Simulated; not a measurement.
The thorium ion Th19+, 71 electrons, occupied as [Xe] 4f14 5d3. All-electron calculation, scalar-relativistic Kohn-Sham, PBE, spin-unpolarised, spherical densities, point nucleus. Program: a radial shooting solver on a logarithmic mesh with Libxc functionals.

Normalised radial functions P(r) = r R(r), r in bohr:

```
   r/bohr * 4d (the largest magnitude, 1.84, reaches the edge; | marks zero)
0.0005558                             *
0.0006419                             *
0.0007354                             *
0.0008493                             *
 0.000973                             *
 0.001124                             *
 0.001298                             *
 0.001487                             *
 0.001717                             *
 0.001983                             *
 0.002272                             *
 0.002624                             *
 0.003006                             *
 0.003472                             *
 0.004009                             *
 0.004593                             *
 0.005305                             *
 0.006127                             *
 0.007019                             *
 0.008106                             *
 0.009287                             *
  0.01073                             *
  0.01239                             |*
  0.01419                             |*
  0.01639                             |*
  0.01878                             |*
  0.02169                             | *
  0.02504                             |  *
  0.02869                             |   *
  0.03314                             |    *
  0.03827                             |      *
  0.04384                             |       *
  0.05063                             |         *
  0.05801                             |           *
    0.067                             |             *
  0.07737                             |               *
  0.08864                             |               *
   0.1024                             |               *
   0.1182                             |             *
   0.1355                             |         *
   0.1564                             |   *
   0.1792                          *  |
    0.207                  *          |
    0.239          *                  |
   0.2739     *                       |
   0.3163  *                          |
   0.3624  *                          |
   0.4185     *                       |
   0.4833         *                   |
   0.5537               *             |
   0.6395                    *        |
   0.7385                        *    |
   0.8461                          *  |
   0.9771                            *|
    1.119                             *
    1.293                             *
    1.493                             *
    1.711                             *
    1.976                             *
    2.282                             *
    2.614                             *
    3.019                             *
    3.459                             *
    3.994                             *
```

4d: eigenvalue -1050.3 eV, 1 radial node at r = 0.169 bohr, <r> = 0.368 bohr, 90 % of the charge inside 0.544 bohr.

Time and hardware: the calculation behind this took 0.17 s of wall time on one thread (processor not recorded).
